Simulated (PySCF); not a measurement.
PySCF input (TPSS/def2-TZVPD):

```python
from pyscf import gto, scf, dft

mol = gto.M(
    atom='''
    Sn   -0.00150192   -0.01055833    1.00959853
    Br    1.07054344    1.79064646   -0.70090320
    Br   -1.06839784   -1.77556313   -0.74138041
    ''',
    basis='def2-tzvpd',
    ecp='def2-tzvp',
    charge=-1,
    spin=1,
    verbose=4,
)

mf = dft.UKS(mol, xc='tpss').density_fit(auxbasis='def2-universal-jkfit')
mf.grids.level = 3
mf.conv_tol = 1e-9
mf.max_cycle = 100
mf.max_memory = 1500
mf.kernel()
if not mf.converged:
    mf = mf.newton()
    mf.kernel(mf.make_rdm1())
for _ in range(2):
    mo, _, stable, _ = mf.stability(return_status=True)
    if stable:
        break
    mf.kernel(mf.make_rdm1(mo, mf.mo_occ))
mf.analyze()
```

End of the output:

```
Extra cycle  E= -5362.52735514788  delta_E= 2e-11  |g|= 1.12e-05  |ddm|= 2.12e-05
converged SCF energy = -5362.52735514788  <S^2> = 0.75340818  2S+1 = 2.0034053
uhf_internal: lowest eigs of H = [0.57225543 0.5785011  0.58125545]
<class 'pyscf.df.df_jk.DFUKS'> wavefunction is stable in the internal stability analysis
**** SCF Summaries ****
Total Energy =                       -5362.527355147878552
Nuclear Repulsion Energy =             457.096627758419118
One-electron Energy =                -8471.125351899452653
Two-electron Energy =                 2651.501368993154301
Two-electron Coulomb Energy =         2852.077077089837076
DFT Exchange-Correlation Energy =     -200.575708096682888
HOMO-LUMO gap [eV] =                     1.159910812770737
**** MO energy ****
                             alpha | beta                alpha | beta
MO #1   energy= -481.536342868741  | -481.536275371586  occ= 1 | 1
MO #2   energy= -481.536339240757  | -481.536271748954  occ= 1 | 1
MO #3   energy= -61.7534144110519  | -61.7533861637402  occ= 1 | 1
MO #4   energy= -61.7534111308749  | -61.7533828853206  occ= 1 | 1
MO #5   energy= -55.5867162685553  | -55.586726375247   occ= 1 | 1
MO #6   energy= -55.5867105994086  | -55.5867207104926  occ= 1 | 1
MO #7   energy= -55.5852245097995  | -55.5852040808411  occ= 1 | 1
MO #8   energy= -55.5852212585286  | -55.5852008352182  occ= 1 | 1
MO #9   energy= -55.5852151112492  | -55.5850420863802  occ= 1 | 1
MO #10  energy= -55.5852119472964  | -55.5850389271362  occ= 1 | 1
MO #11  energy= -8.2835621420939   | -8.28346873270011  occ= 1 | 1
MO #12  energy= -8.28355883819598  | -8.28346542921608  occ= 1 | 1
MO #13  energy= -6.12398285987922  | -6.12399542223114  occ= 1 | 1
MO #14  energy= -6.12398228572388  | -6.12399484913437  occ= 1 | 1
MO #15  energy= -6.11948948481859  | -6.11945038618651  occ= 1 | 1
MO #16  energy= -6.11948693924741  | -6.11944787686802  occ= 1 | 1
MO #17  energy= -6.11938079910657  | -6.11908871807445  occ= 1 | 1
MO #18  energy= -6.11937726693753  | -6.11908516341287  occ= 1 | 1
MO #19  energy= -4.76228465912793  | -4.76110413801402  occ= 1 | 1
MO #20  energy= -3.13515657965388  | -3.13488707492519  occ= 1 | 1
MO #21  energy= -3.13418122788278  | -3.13393816180439  occ= 1 | 1
MO #22  energy= -3.13039959711113  | -3.12737622649272  occ= 1 | 1
MO #23  energy= -2.29140468746424  | -2.29138368891384  occ= 1 | 1
MO #24  energy= -2.29139953368919  | -2.29137853048762  occ= 1 | 1
MO #25  energy= -2.29016189974201  | -2.290188612833    occ= 1 | 1
MO #26  energy= -2.29015714644693  | -2.29018459649026  occ= 1 | 1
MO #27  energy= -2.29009859153108  | -2.28989531239201  occ= 1 | 1
MO #28  energy= -2.29009188501857  | -2.28988781006855  occ= 1 | 1
MO #29  energy= -2.28678545471777  | -2.2865418254467   occ= 1 | 1
MO #30  energy= -2.28678189377354  | -2.28653847868824  occ= 1 | 1
MO #31  energy= -2.28677694197045  | -2.28653055575244  occ= 1 | 1
MO #32  energy= -2.28677685029452  | -2.28653049809788  occ= 1 | 1
MO #33  energy= -0.778334744910655 | -0.777895925961164 occ= 1 | 1
MO #34  energy= -0.777184167437519 | -0.776654118077779 occ= 1 | 1
MO #35  energy= -0.774272150285017 | -0.770199455790465 occ= 1 | 1
MO #36  energy= -0.773416627828504 | -0.769323121773043 occ= 1 | 1
MO #37  energy= -0.772964188018876 | -0.767877296285418 occ= 1 | 1
MO #38  energy= -0.519308995430729 | -0.518064787757414 occ= 1 | 1
MO #39  energy= -0.512897530162309 | -0.512031688015174 occ= 1 | 1
MO #40  energy= -0.251384615152432 | -0.234303117337233 occ= 1 | 1
MO #41  energy= -0.129961223917275 | -0.128536359394607 occ= 1 | 1
MO #42  energy= -0.10559753813683  | -0.103088930876339 occ= 1 | 1
MO #43  energy= -0.100716887405402 | -0.0955342634429148 occ= 1 | 1
MO #44  energy= -0.0896785606728603 | -0.0871756894150682 occ= 1 | 1
MO #45  energy= -0.08423992773429  | -0.084026396795246 occ= 1 | 1
MO #46  energy= -0.078680021719876 | -0.0727813078833285 occ= 1 | 1
MO #47  energy= 0.0193112377311955 | 0.0619371742387376 occ= 1 | 0
MO #48  energy= 0.0799162957669083 | 0.0884582963605053 occ= 0 | 0
MO #49  energy= 0.088716375480488  | 0.0957508439471107 occ= 0 | 0
MO #50  energy= 0.108963239627367  | 0.111140892705838  occ= 0 | 0
MO #51  energy= 0.128891467376071  | 0.130352660290326  occ= 0 | 0
MO #52  energy= 0.138205701564937  | 0.141936613209504  occ= 0 | 0
MO #53  energy= 0.141253673000875  | 0.143366512662724  occ= 0 | 0
MO #54  energy= 0.15126125195038   | 0.152924267096892  occ= 0 | 0
MO #55  energy= 0.153899272286328  | 0.15795141832176   occ= 0 | 0
MO #56  energy= 0.157014168016591  | 0.161838162848621  occ= 0 | 0
MO #57  energy= 0.18294023568526   | 0.194293035847824  occ= 0 | 0
MO #58  energy= 0.190432101215928  | 0.195580892407771  occ= 0 | 0
MO #59  energy= 0.203503319482112  | 0.213300394507323  occ= 0 | 0
MO #60  energy= 0.210916595148793  | 0.213477762523114  occ= 0 | 0
MO #61  energy= 0.216535686034753  | 0.220982576576159  occ= 0 | 0
MO #62  energy= 0.250213442120251  | 0.250635953773654  occ= 0 | 0
MO #63  energy= 0.256550378533086  | 0.258127649064287  occ= 0 | 0
MO #64  energy= 0.261317153110301  | 0.265039357826276  occ= 0 | 0
MO #65  energy= 0.272309768301965  | 0.275664702586721  occ= 0 | 0
MO #66  energy= 0.278386689802122  | 0.289362538365668  occ= 0 | 0
MO #67  energy= 0.292951794457998  | 0.294354362742913  occ= 0 | 0
MO #68  energy= 0.296299204095976  | 0.298165923625644  occ= 0 | 0
MO #69  energy= 0.300101979104957  | 0.300911633490295  occ= 0 | 0
MO #70  energy= 0.308922182581092  | 0.314583091270032  occ= 0 | 0
MO #71  energy= 0.313113725593705  | 0.315598942078473  occ= 0 | 0
MO #72  energy= 0.314811145841076  | 0.317385507429043  occ= 0 | 0
MO #73  energy= 0.319224140095758  | 0.323187480536635  occ= 0 | 0
MO #74  energy= 0.341964177811097  | 0.342593586610349  occ= 0 | 0
MO #75  energy= 0.371894305153794  | 0.381258201656962  occ= 0 | 0
MO #76  energy= 0.390360994867691  | 0.393330448391527  occ= 0 | 0
MO #77  energy= 0.402675085841572  | 0.428853016402153  occ= 0 | 0
MO #78  energy= 0.414885191737701  | 0.43474323061493   occ= 0 | 0
MO #79  energy= 0.422350526096204  | 0.440240010949284  occ= 0 | 0
MO #80  energy= 0.445297113287746  | 0.448069064305318  occ= 0 | 0
MO #81  energy= 0.476514688426828  | 0.480325009973844  occ= 0 | 0
MO #82  energy= 0.50568618682498   | 0.51128429884701   occ= 0 | 0
MO #83  energy= 0.521662387899319  | 0.527174397272727  occ= 0 | 0
MO #84  energy= 0.524928721604234  | 0.528511632412286  occ= 0 | 0
MO #85  energy= 0.551770257308346  | 0.554330797624316  occ= 0 | 0
MO #86  energy= 0.553038100509537  | 0.554603912067197  occ= 0 | 0
MO #87  energy= 0.583363316488854  | 0.587426179658293  occ= 0 | 0
MO #88  energy= 0.595968887590084  | 0.597112947532886  occ= 0 | 0
MO #89  energy= 0.595995823547442  | 0.598660973982359  occ= 0 | 0
MO #90  energy= 0.604434591338262  | 0.606557678960662  occ= 0 | 0
MO #91  energy= 0.608230864175518  | 0.609491670234217  occ= 0 | 0
MO #92  energy= 0.618377131261597  | 0.620650010601388  occ= 0 | 0
MO #93  energy= 0.625792614729551  | 0.632389313571346  occ= 0 | 0
MO #94  energy= 0.631251822494225  | 0.637658733189383  occ= 0 | 0
MO #95  energy= 0.635523622978038  | 0.637674980575756  occ= 0 | 0
MO #96  energy= 0.674978799084149  | 0.677873180090253  occ= 0 | 0
MO #97  energy= 0.725940128603136  | 0.729157050130424  occ= 0 | 0
MO #98  energy= 0.755829668794288  | 0.75820550188209   occ= 0 | 0
MO #99  energy= 0.86419528171511   | 0.885798792743133  occ= 0 | 0
MO #100 energy= 0.873133671260375  | 0.89441426596      occ= 0 | 0
MO #101 energy= 0.904148523187733  | 0.927549567635548  occ= 0 | 0
MO #102 energy= 0.91025504736861   | 0.932877342353016  occ= 0 | 0
MO #103 energy= 0.939820363526685  | 0.945329984191065  occ= 0 | 0
MO #104 energy= 0.945295838062943  | 0.96170262452297   occ= 0 | 0
[...]
```
